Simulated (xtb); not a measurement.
CHF₃O₃S, charge -2, singlet, at the geometry of the source list (a state made from the parent by changing its charge); GFN2-xTB in xtb 6.7.1.

The xtb input:
```
$ xtb mol.xyz --gfn 2 --chrg -2 --uhf 0 --json

# file mol.xyz
9

O      1.28650000    -0.33030000    -0.98130000
S      0.68400000     0.44560000     0.25820000
O      1.16040000    -0.15310000     1.45510000
O      0.77870000     1.83740000     0.04040000
C     -1.09730000    -0.06040000     0.03250000
F     -1.85290000     0.41370000     1.00630000
F     -1.55100000     0.37380000    -1.12970000
F     -1.14950000    -1.38820000     0.04620000
H      1.74110000    -1.13850000    -0.72760000
```

The log (banner, timings and long lists left out):

```
   ID    Z sym.   atoms
    1    8 O      1, 3, 4
    2   16 S      2
    3    6 C      5
    4    9 F      6-8
    5    1 H      9

           -------------------------------------------------
          |                Calculation Setup                |
           -------------------------------------------------

           -------------------------------------------------
          |                 G F N 2 - x T B                 |
           -------------------------------------------------

          ...................................................
          :                      SETUP                      :
          :.................................................:
          :  # basis functions                  39          :
          :  # atomic orbitals                  38          :
          :  # shells                           18          :
          :  # electrons                        52          :
          :  max. iterations                   250          :
          :  Hamiltonian                  GFN2-xTB          :
          :  restarted?                      false          :
          :  GBSA solvation                  false          :
          :  PC potential                    false          :
          :  electronic temp.          300.0000000     K    :
          :  accuracy                    1.0000000          :
          :  -> integral cutoff          0.2500000E+02      :
          :  -> integral neglect         0.1000000E-07      :
          :  -> SCF convergence          0.1000000E-05 Eh   :
          :  -> wf. convergence          0.1000000E-03 e    :
          :  Broyden damping             0.4000000          :
          :  net charge                         -2          :
          :  unpaired electrons                  0          :
          ...................................................

 iter      E             dE          RMSdq      gap      omega  full diag
   1    -32.1368489 -0.321368E+02  0.105E+01    0.49       0.0  T
   2    -32.2566325 -0.119784E+00  0.896E+00    1.25       1.0  T
   3    -32.2997009 -0.430684E-01  0.533E+00    0.99       1.0  T
   4    -32.3042438 -0.454294E-02  0.287E+00    1.06       1.0  T
   5    -32.3080630 -0.381917E-02  0.123E+00    1.15       1.0  T
   6    -32.3089152 -0.852189E-03  0.223E-01    1.23       1.0  T
   7    -32.3089043  0.108144E-04  0.270E-01    1.26       1.0  T
   8    -32.3089585 -0.541131E-04  0.385E-02    1.26       1.0  T
   9    -32.3089590 -0.518251E-06  0.897E-03    1.26       3.7  T
  10    -32.3089590 -0.304432E-07  0.401E-03    1.26       8.3  T
  11    -32.3089590 -0.637525E-08  0.194E-03    1.26      17.2  T
  12    -32.3089590 -0.259899E-08  0.368E-04    1.26      90.6  T
  13    -32.3089590 -0.858904E-10  0.801E-05    1.26     416.1  T

   *** convergence criteria satisfied after 13 iterations ***

         :::::::::::::::::::::::::::::::::::::::::::::::::::::
         ::                     SUMMARY                     ::
         :::::::::::::::::::::::::::::::::::::::::::::::::::::
         :: total energy             -32.190248020377 Eh    ::
         :: gradient norm              0.602096033290 Eh/a0 ::
         :: HOMO-LUMO gap              1.262747746453 eV    ::
         ::.................................................::
         :: SCC energy               -32.308955407512 Eh    ::
         :: -> isotropic ES            0.568497985181 Eh    ::
         :: -> anisotropic ES         -0.040388424186 Eh    ::
         :: -> anisotropic XC         -0.024913700854 Eh    ::
         :: -> dispersion             -0.008316384833 Eh    ::
         :: repulsion energy           0.118707387135 Eh    ::
         :: add. restraining           0.000000000000 Eh    ::
         :: total charge              -2.000000000000 e     ::
         :::::::::::::::::::::::::::::::::::::::::::::::::::::

           -------------------------------------------------
          |                Property Printout                |
           -------------------------------------------------

    * Orbital Energies and Occupations

         #    Occupation            Energy/Eh            Energy/eV
      -------------------------------------------------------------
         1        2.0000           -0.4916201             -13.3777
       ...           ...                  ...                  ...
        14        2.0000           -0.1655513              -4.5049
        15        2.0000           -0.1575951              -4.2884
        16        2.0000           -0.1567532              -4.2655
        17        2.0000           -0.1558064              -4.2397
        18        2.0000           -0.1155244              -3.1436
        19        2.0000           -0.1047654              -2.8508
        20        2.0000           -0.0680798              -1.8525
        21        2.0000           -0.0564976              -1.5374
        22        2.0000           -0.0168119              -0.4575
        23        2.0000           -0.0105982              -0.2884
        24        2.0000            0.0037333               0.1016
        25        2.0000            0.0100080               0.2723
        26        2.0000            0.2928647               7.9693 (HOMO)
        27                          0.3392698               9.2320 (LUMO)
        28                          0.3644447               9.9170
        29                          0.4040180              10.9939
        30                          0.4998776              13.6024
        31                          0.5308948              14.4464
        32                          0.5445861              14.8189
        33                          0.5903969              16.0655
        34                          0.6375949              17.3498
        35                          0.6829056              18.5828
        36                          0.9485477              25.8113
        37                          1.5257959              41.5190
        38                          1.7282047              47.0268
      -------------------------------------------------------------
                  HL-Gap            0.0464051 Eh            1.2627 eV
             Fermi-level            0.3160673 Eh            8.6006 eV

     #   Z          covCN         q      C6AA      α(0)
     1   8 O        1.664    -0.684    27.255     7.048
     2  16 S        3.614     0.783   113.111    17.900
     3   8 O        0.860    -0.817    32.106     7.597
     4   8 O        0.860    -0.798    31.539     7.530
     5   6 C        3.316     0.243    21.246     7.346
     6   9 F        0.804    -0.316    12.500     4.177
     7   9 F        0.807    -0.314    12.479     4.173
     8   9 F        0.814    -0.321    12.562     4.187
     9   1 H        0.821     0.224     0.997     1.567

 Mol. C6AA /au·bohr⁶  :       1848.610045
 Mol. C8AA /au·bohr⁸  :      47860.555474
 Mol. α(0) /au        :         61.523555

Wiberg/Mayer (AO) data.
largest (>0.10) Wiberg bond orders for each atom

 ---------------------------------------------------------------------------
     #   Z sym  total        # sym  WBO       # sym  WBO       # sym  WBO
 ---------------------------------------------------------------------------
     1   8 O    1.851 --     9 H    0.905     2 S    0.834
     2  16 S    4.589 --     4 O    1.702     3 O    1.655     1 O    0.834
                             5 C    0.367
     3   8 O    1.820 --     2 S    1.655
     4   8 O    1.859 --     2 S    1.702
     5   6 C    3.172 --     7 F    0.896     6 F    0.893     8 F    0.889
                             2 S    0.367
     6   9 F    0.979 --     5 C    0.893
     7   9 F    0.979 --     5 C    0.896
     8   9 F    0.969 --     5 C    0.889
     9   1 H    0.950 --     1 O    0.905
 ---------------------------------------------------------------------------

Topologies differ in total number of bonds
Writing topology from bond orders to xtbtopo.mol

molecular dipole:
                 x           y           z       tot (Debye)
 q only:       -0.659      -1.586      -0.909
   full:       -0.967      -1.966      -1.084       6.212
molecular quadrupole (traceless):
                xx          xy          yy          xz          yz          zz
 q only:       -2.292      -5.276       0.826      -3.428       1.062       1.465
  q+dip:        0.169      -5.518      -0.403      -3.730       0.975       0.234
   full:        0.117      -5.793      -0.232      -3.780       1.314       0.114

           -------------------------------------------------
          | TOTAL ENERGY              -32.190248020377 Eh   |
          | GRADIENT NORM               0.602096033290 Eh/α |
          | HOMO-LUMO GAP               1.262747746453 eV   |
           -------------------------------------------------

normal termination of xtb
```
